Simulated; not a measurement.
CH6AlNSi (`[AlH2][CH]1N[SiH2]1`), 10 atoms. Charge 0, multiplicity 1. All runs use 2 threads of an Arm Neoverse V2 on a shared host. Correlated methods freeze the cores.

(1) How many basis functions does each run have, and how long does it take? RKS PBE0-D4/def2-TZVP relaxation (11 steps); RHF-CCSD(T)/def2-SVP energy; RKS PBE0-D4/def2-TZVP frequencies; RKS PBE0-D4/def2-SVP energy; RKS ωB97M-V/def2-QZVPP energy; RKS BHLYP-D4/def2-TZVPP energy; direct RPA on PBE orbitals/def2-TZVPP energy; RKS CAM-B3LYP-D4/def2-TZVPP energy; RKS PBE0-D4/def2-QZVPP energy; RKS PBE-QIDH (frozen core)/def2-TZVPP energy; RHF-MP2/def2-QZVPP energy; RHF-CCSD(T)/def2-TZVPP energy. (Estimate.)

Results:

(1) Computed: Other jobs shared the machine, so times are rough.

| level | job | functions | wall time | peak host memory (GiB) |
| --- | --- | --- | --- | --- |
| RKS PBE0-D4/def2-SVP | energy | 94 | 1.4 s | 0.19 |
| RHF-CCSD(T)/def2-SVP | energy | 94 | 3.1 s | 0.31 |
| RKS BHLYP-D4/def2-TZVPP | energy | 230 | 3.9 s | 0.52 |
| RKS CAM-B3LYP-D4/def2-TZVPP | energy | 230 | 4.3 s | 0.57 |
| direct RPA on PBE orbitals/def2-TZVPP | energy | 230 | 7 s | 0.56 |
| RKS PBE-QIDH (frozen core)/def2-TZVPP | energy | 230 | 7.5 s | 0.54 |
| RKS PBE0-D4/def2-QZVPP | energy | 434 | 13 s | 1.3 |
| RHF-MP2/def2-QZVPP | energy | 434 | 26 s | 2.3 |
| RKS ωB97M-V/def2-QZVPP | energy | 434 | 30 s | 1.6 |
| RKS PBE0-D4/def2-TZVP | relaxation (11 steps) | 172 | 48 s | 0.39 |
| RHF-CCSD(T)/def2-TZVPP | energy | 230 | 89 s | 3.7 |
| RKS PBE0-D4/def2-TZVP | frequencies | 172 | 2.9 min | 0.38 |
